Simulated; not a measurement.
Reaction (redistribution): `B[CH2][Ga]([CH3])[F]` + `CB(C)C` → `[CH3][Ga]([CH3])[F]` + `BCB(C)C`

Calculated with an electronic-structure code (gas phase, PBE0-D4/def2-TZVP geometries, no zero-point term in ΔE). CCSD(T)/CBS adds triple-zeta CCSD(T) − MP2 to the extrapolated MP2 energy (def2 sets, frozen cores). DFT in def2-TZVPP. B3LYP here is the variant with VWN-RPA as its local correlation; programs differ in this. For Ga outer-core shells are correlated without core-valence functions, which leaves a few kJ/mol of doubt a bond. Scalar relativity is left out up to krypton. One conformer a species, not always the lowest.

```csv
species,B3LYP-D4 energy (Eh)
`B[CH2][Ga]([CH3])[F]`,-2130.17723
`CB(C)C`,-144.68539
`[CH3][Ga]([CH3])[F]`,-2104.72348
`BCB(C)C`,-170.13271
```

(1) Work out ΔE.

Largest T1 diagnostic among the species: 0.013.

Answers

(1) ΔE = (-2104.72348) + (-170.13271) − (-2130.17723) − (-144.68539) = 0.00643 Eh = +4.0 kcal/mol. CCSD(T)/CBS gives +3.9 kcal/mol.

Wall-clock times of runs on species here: CCSD(T)/def2-TZVPP single point (4 runs), 26 s to 15 min each. They ran on 4 threads of various Arm Neoverse and Intel Xeon processors (where recorded). Some shared hosts; development build.
